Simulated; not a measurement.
Trial structure: HfH4, start shape: trigonal monopyramidal.

```xyz
5

Hf     0.0000     0.0000    -0.4256
H      0.0000     0.0000     1.7022
H      2.1278     0.0000    -0.4256
H     -1.0639     1.8427    -0.4256
H     -1.0639    -1.8427    -0.4256
```
Charge 0, spin multiplicity 1.

Describe the outcome of relaxing it with Hartree-Fock/def2-TZVP with def2 ECPs, restricted as run.

After 7 energy evaluations the energy has fallen by 185.3 kJ/mol and the intended bonds are there, in a shape that is tetrahedral. The end point (Td): minimum.

Final distances Hf1–H2 1.867 Å, Hf1–H3 1.866 Å, Hf1–H4 1.866 Å, Hf1–H5 1.866 Å; angles at Hf1 109, 109, 109, 109, 109, 109°.

Spin–orbit coupling is left out, which matters for heavy atoms. Bonds are judged by distance (1.2 times the sum of covalent radii, 1.32 for bridging hydrogen, 1.5 where pieces are held stiffly; atoms across a flat four-ring of two O, N, S or halogen bridges, and doubly bridged s-block atoms, are not joined).
